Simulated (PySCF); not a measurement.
Cartesian coordinates in Å; atom numbers follow the order of the lines, from 1:
```xyz
19

C     3.282   -0.490   -1.218
C     2.334   -0.506   -0.059
O     2.467   -1.143    0.950
O     1.279    0.288   -0.242
Si    0.143    0.423    0.957
C    -1.350    1.417    0.325
C    -2.301    0.292    0.801
C    -3.310   -0.040   -0.162
N    -4.084   -0.312   -0.960
C    -1.276   -0.850    1.027
H     3.723    0.501   -1.299
H     4.063   -1.230   -1.071
H     2.736   -0.691   -2.137
H     0.758    0.830    2.210
H    -1.565    2.379    0.778
H    -1.393    1.542   -0.756
H    -2.782    0.568    1.742
H    -1.448   -1.411    1.940
H    -1.287   -1.557    0.198
```

No solvent model, no relativistic terms, one averaged value for each set of equivalent atoms, one computed conformer. Geometry: GFN2-xTB; GIAO PBE0/pcSseg-1 shieldings; PySCF 2.14.

Referencing at the same level of theory: TMS for $^{13}$C (σref 186.93), $^{1}$H (σref 31.72), $^{29}$Si (σref 349.16); H2O for $^{17}$O (σref 336.08); $^{15}$N (σref 267.73) vs NH3.

```json
{"atoms": "N9", "nucleus": "$^{15}$N", "count": "1", "Hirshfeld charge": "-0.24", "δ (ppm)": "296.7"}
{"atoms": "H15/H18", "nucleus": "$^{1}$H", "count": "2", "Hirshfeld charge": "0.04", "δ (ppm)": "2.05"}
{"atoms": "H16/H19", "nucleus": "$^{1}$H", "count": "2", "Hirshfeld charge": "0.05", "δ (ppm)": "2.17"}
{"atoms": "C2", "nucleus": "$^{13}$C", "count": "1", "Hirshfeld charge": "0.23", "δ (ppm)": "177.7"}
{"atoms": "Si5", "nucleus": "$^{29}$Si", "count": "1", "Hirshfeld charge": "0.44", "δ (ppm)": "?"}
{"atoms": "H17", "nucleus": "$^{1}$H", "count": "1", "Hirshfeld charge": "0.06", "δ (ppm)": "2.59"}
{"atoms": "C6/C10", "nucleus": "$^{13}$C", "count": "2", "Hirshfeld charge": "-0.16", "δ (ppm)": "?"}
{"atoms": "C7", "nucleus": "$^{13}$C", "count": "1", "Hirshfeld charge": "0.00", "δ (ppm)": "15.1"}
{"atoms": "C1", "nucleus": "$^{13}$C", "count": "1", "Hirshfeld charge": "-0.12", "δ (ppm)": "?"}
{"atoms": "H11/H12/H13", "nucleus": "$^{1}$H", "count": "3", "Hirshfeld charge": "0.06", "δ (ppm)": "2.23"}
{"atoms": "O4", "nucleus": "$^{17}$O", "count": "1", "Hirshfeld charge": "-0.19", "δ (ppm)": "223.1"}
{"atoms": "C8", "nucleus": "$^{13}$C", "count": "1", "Hirshfeld charge": "0.08", "δ (ppm)": "128.6"}
{"atoms": "H14", "nucleus": "$^{1}$H", "count": "1", "Hirshfeld charge": "-0.07", "δ (ppm)": "5.58"}
{"atoms": "O3", "nucleus": "$^{17}$O", "count": "1", "Hirshfeld charge": "-0.25", "δ (ppm)": "?"}
```

Complete the table.

## Answers


- C6/C10: 28.5 ppm, sp3 CH2 bonded to Si
- C1: 23.6 ppm, methyl carbon α to a carbonyl; the adjacent C=O deshields it moderately
- O3: 473.3 ppm, carbonyl oxygen
- Si5: -5.9 ppm, silicon bonded to 2 C, O, H, in a 4-membered ring

Shifts are as computed. Against solution values, carbons near 30 ppm lie about +3 ppm off and those near 130 ppm about +5 ppm. Of 1211 compounds with measured shifts, 218 miss one by over three times the rms of a fit or turn the order of signals round; such compounds aren't used in these exercises. Unscaled 17O shifts of doubly bonded oxygen tend to come out too high, by tens of ppm or more. Experimental scales use liquid or dissolved standards, which lie at an offset from isolated NH3 (liquid NH3: subtract about 20 ppm) and H2O (liquid H2O: subtract about 36 ppm). Unscaled 15N shifts of sp2 nitrogen come out 20 to 40 ppm too high even then.

Run time: the PBE0/pcSseg-1 NMR shielding run behind this (19 atoms in its input) took 88 s of wall time on one thread of Arm Neoverse N1, with a peak memory of 1 GiB. The host was shared with other jobs.
